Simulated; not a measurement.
Values are calculated unless marked as measured or tabulated.
Task: The mean radii <r> (bohr) of the occupied orbitals of an atom or ion are listed with their occupations. Level of theory: scalar-relativistic Kohn-Sham, SCAN, spin-polarised, spherical densities, finite nucleus; meta-GGA in the generalised Kohn-Sham scheme; Fermi nuclear charge, rms radius of each element as measured or else 0.836 A^(1/3) + 0.57 fm (a radial shooting solver on a logarithmic mesh with Libxc functionals).

| orbital | occ. | <r> |
|---|---|---|
| 1s | 2 | 0.008800 |
| 2s | 2 | 0.03706 |
| 2p | 6 | 0.03876 |
| 3s | 2 | 0.09710 |
| 3p | 6 | 0.1082 |
| 3d | 10 | 0.1004 |
| 4s | 2 | 0.1998 |
| 4p | 6 | 0.2239 |
| 4d | 10 | 0.2262 |
| 5s | 2 | 0.3550 |
| 5p | 6 | 0.3937 |

Name the element and its charge. Open shells, if any, are filled with parallel spins first.

Result: Z = 118, oganesson, charge +64: Og64+ in [Xe]. The 1s radius gives Z: for a bare nucleus <r> = (2 gamma + 1)/(2Z) with gamma = sqrt(1 - (Z/c)^2), 0.008546 bohr for Z = 118, and screening makes it slightly larger (0.008800 here). The occupations add up to 54, and the charge is Z minus that.

Cost: the calculation behind this took 0.23 s (wall time) on one thread (processor not recorded).
